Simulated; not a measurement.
Ionisation ladder of bohrium, from Bh IV to Bh XVI. Each ion is in the ground configuration listed by NIST, and IE = E(next ion) - E(this ion). All-electron calculation, Dirac Kohn-Sham, LDA (Slater exchange, Perdew-Wang correlation), spin-unpolarised, spherical densities, point nucleus; open shells fill j = l - 1/2 first. Program: a radial shooting solver on a logarithmic mesh with Libxc functionals.

species  configuration  E (hartree)  IE, Delta-SCF (eV)  -e(HOMO) (eV)   HOMO  <r> HOMO (bohr)  IE, NIST (eV)       kind  error (eV)
Bh IV    [Rn] 5f14 6d4  -41862.9895              37.622         31.871  6d3/2             1.86           37.3  semi-emp.      +0.322
Bh V     [Rn] 5f14 6d3  -41861.6069              49.649         43.510  6d3/2             1.78           49.0  semi-emp.      +0.649
Bh VI    [Rn] 5f14 6d2  -41859.7823              62.369         55.902  6d3/2             1.71           62.1  semi-emp.      +0.269
Bh VII   [Rn] 5f14 6d1  -41857.4903              75.682         68.935  6d3/2             1.65           74.9  semi-emp.      +0.782
Bh VIII      [Rn] 5f14  -41854.7090              131.57         120.20  5f7/2            0.829            134     theory        -2.4
Bh IX        [Rn] 5f13  -41849.8740              154.92         139.48  6p3/2             1.29            148     theory        +6.9
Bh X         [Rn] 5f12  -41844.1808              179.13         158.70  6p3/2             1.26            178     theory        +1.1
Bh XI        [Rn] 5f11  -41837.5980              204.15         178.51  6p3/2             1.24            198     theory        +6.1
Bh XII       [Rn] 5f10  -41830.0957              229.94         198.88  6p3/2             1.21            228     theory        +1.9
Bh XIII       [Rn] 5f9  -41821.6456              256.47         219.80  6p3/2             1.19            255     theory        +1.5
Bh XIV        [Rn] 5f8  -41812.2206              283.70         241.22  6p3/2             1.17            281     theory        +2.7
Bh XV         [Rn] 5f7  -41801.7950              311.61         263.15  6p3/2             1.15            318     theory        -6.4
Bh XVI        [Rn] 5f6  -41790.3437              345.80         285.57  6p3/2             1.13            337     theory        +8.8

Reference values: NIST Atomic Spectra Database (exp. = measured, semi-emp. = semi-empirical, theory = theoretical value adopted there). The ionisation energy per charge of the ion left behind rises most, in proportion, at Bh VIII ([Rn] 5f14), from 10.812 to 16.446 eV. Against the entries that are not theoretical the mean signed error is +0.9 % and the largest +1.3 %. Spin polarisation and multiplet splitting are left out, so open shells lie too high by an amount that depends on their filling.

Beside tabulated values, note that spin-unpolarised runs miss the spin-polarisation part of the exchange energy of open shells.

Timing: 14 timed runs behind this took 0.26 to 5.4 s of wall time each (median 0.29 s), on one thread (processor not recorded).
